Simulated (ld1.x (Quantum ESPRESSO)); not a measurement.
## Building the ultrasoft potential for strontium (Sr) (PBEsol, scalar-relativistic).

The input file (ld1.x (Quantum ESPRESSO) 7.5):

```
&input
   title='Sr', zed=38., rel=1, dft='PBESOL', iswitch=3,
   config='[Kr] 4d0 5s1 5p0',
   nld=3, rlderiv=4.35, eminld=-3.0, emaxld=5.0, deld=0.02
 /
 &inputp
   pseudotype=3, tm=.true., lloc=-1, rcloc=2.60,
   nlcc=.true., rcore=3.35,
   file_pseudopw='Sr.UPF', file_wfcaegen='ae.wfc', file_wfcncgen='nc.wfc', file_beta='beta', file_chi='chi', file_wfcusgen='us.wfc'
 /
6
5S  1  0   1.00   0.00  3.10  4.00  0.0
5S  1  0   0.00   2.15  3.10  4.00  0.0
5P  2  1   0.00   0.00  2.85  3.35  0.0
5P  2  1   0.00   0.35  2.85  3.35  0.0
4D  3  2   0.00   0.00  2.60  3.45  0.0
4D  3  2   0.00   3.55  2.60  3.45  0.0
 &test
   configts(1)='4d0 5s1 5p0'
 /
```

Command:

```bash
ld1.x < Sr.in > Sr.out
```

Resulting log (shortened: banner, matrices, multipoles, cross overlaps and the repeated all-electron block are left out):

```
[... start of the log left out ...]
      Wfc-us  5S rcutus= 4.004  Estimated cut-off energy=     7.87 Ry

      Wfc   5S  rcut= 3.119  Using Troullier-Martins method
      Wfc-us  5S rcutus= 4.004  Estimated cut-off energy=     3.33 Ry

      Wfc   5P  rcut= 2.822  Using Troullier-Martins method
      Wfc-us  5P rcutus= 3.362  Estimated cut-off energy=     6.17 Ry

      Wfc   5P  rcut= 2.822  Using Troullier-Martins method
      Wfc-us  5P rcutus= 3.362  Estimated cut-off energy=     7.15 Ry

      Wfc   4D  rcut= 2.618  Using Troullier-Martins method
      Wfc-us  4D rcutus= 3.447  Estimated cut-off energy=     9.72 Ry

      Wfc   4D  rcut= 2.618  Using Troullier-Martins method
      Wfc-us  4D rcutus= 3.447  Estimated cut-off energy=    14.90 Ry

       Warning: n=1, l=0 expected 0 nodes, found 1
       Setting wfc to zero for this iteration
       (This warning will only be printed once per wavefunction)

       Zero norm: self consistency problem; state:  2 (l=  0, j=0.0)

     ------------------- End of pseudopotential generation -------------------

     Computing logarithmic derivative in   4.34351
       Zero norm: self consistency problem; state:  2 (l=  0, j=0.0)
       Zero norm: self consistency problem; state:  2 (l=  0, j=0.0)
       Zero norm: self consistency problem; state:  2 (l=  0, j=0.0)

 %%%%%%%%%%%%%%%%%%%%%%%%%%%%%%%%%%%%%%%%%%%%%%%%%%%%%%%%%%%%%%%%%%%%%%%%%%%%%%
     Error in routine run_pseudo (1):
     Errors in PS-KS equation
 %%%%%%%%%%%%%%%%%%%%%%%%%%%%%%%%%%%%%%%%%%%%%%%%%%%%%%%%%%%%%%%%%%%%%%%%%%%%%%

     stopping ...
```

The run stopped because the pseudo-atom solver did not find the valence states with the expected number of nodes, which is the usual sign of a ghost state.

The run took about 0.54 s on one core of a shared server CPU.
